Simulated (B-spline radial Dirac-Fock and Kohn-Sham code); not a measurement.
# Scattering functions of Rn⁷²⁺

System: radon as Rn⁷²⁺, configuration [Ne] 3s2 3p2.

These are calculated numbers from an atomic code on a B-spline grid; the model is Dirac-Fock densities. f₀ is the Fourier transform of the spherical electron density, S the Waller-Hartree incoherent function, and s = sin θ/λ.

```
s (Å⁻¹)      f₀      S
      0  14.000  0.000
   0.05  13.997  0.003
    0.1  13.990  0.014
   0.15  13.977  0.031
    0.2  13.959  0.054
   0.25  13.937  0.084
    0.3  13.909  0.121
   0.35  13.877  0.164
    0.4  13.839  0.213
   0.45  13.797  0.269
    0.5  13.750  0.330
    0.6  13.643  0.469
    0.7  13.519  0.629
    0.8  13.378  0.807
    0.9  13.221  1.002
      1  13.051  1.210
    1.1  12.868  1.431
    1.2  12.673  1.660
    1.4  12.255  2.138
    1.6  11.807  2.626
    1.8  11.341  3.111
      2  10.866  3.580
    2.5   9.701  4.645
      3   8.642  5.536
    3.5   7.736  6.283
      4   6.983  6.930
      5   5.822  8.053
      6   4.914  9.021
```

f₀ starts at the number of electrons, 14, and has fallen to half at s ≈ 3.99 Å⁻¹. The sum of ⟨r²⟩ over the electrons is 0.1379 bohr².
